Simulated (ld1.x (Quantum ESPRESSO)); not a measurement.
Pseudopotential generation for tin (Sn): PAW, Wu–Cohen, scalar-relativistic.

ld1.x (Quantum ESPRESSO) 7.5 input, shortened:

```
&input
   title='Sn', zed=50., rel=1, dft='WC', iswitch=3,
   config='[Kr] 4d10 4f-2 5s2 5p2'
 /
 &inputp
   pseudotype=3, lpaw=.true., tm=.true., lloc=-1, rcloc=1.05,
   nlcc=.true., new_core_ps=.true., rcore=0.50,
   which_augfun='PSQ', rmatch_augfun=1.05
 /
7
5S  1  0   2.00   0.00  1.05  1.05  0.0
5S  1  0   0.00   1.15  1.05  1.05  0.0
5P  2  1   2.00   0.00  1.80  2.10  0.0
5P  2  1   0.00   0.40  1.80  2.10  0.0
4D  3  2  10.00   0.00  1.55  1.80  0.0
4D  3  2   0.00  -1.05  1.55  1.80  0.0
4F  4  3  -2.00   0.30  1.55  1.85  0.0
 &test
   configts(1)='4d10 5s2 5p2'
 /
```

All-electron outer shells of the reference configuration (Wu–Cohen, scalar-relativistic, ld1.x):

| shell | level (eV) | outermost node (bohr) | outermost maximum (bohr) |
| --- | --- | --- | --- |
| 4s | -133.78 | 0.40 | 0.74 |
| 4p | -89.58 | 0.41 | 0.79 |
| 4d | -25.77 | 0.39 | 0.88 |
| 5s | -10.61 | 0.98 | 2.01 |
| 5p | -3.70 | 1.09 | 2.55 |

Task: Is a potential produced?

Result: No. ld1.x (Quantum ESPRESSO) 7.5 stopped with "invmat: error in DGETRF": a PAW channel has rcut = rcutus, so it is not pseudised and its block of the matrix B = ⟨φ|χ⟩ is zero.

The run behind this lasted 0.61 s of wall time on one thread (processor not recorded).
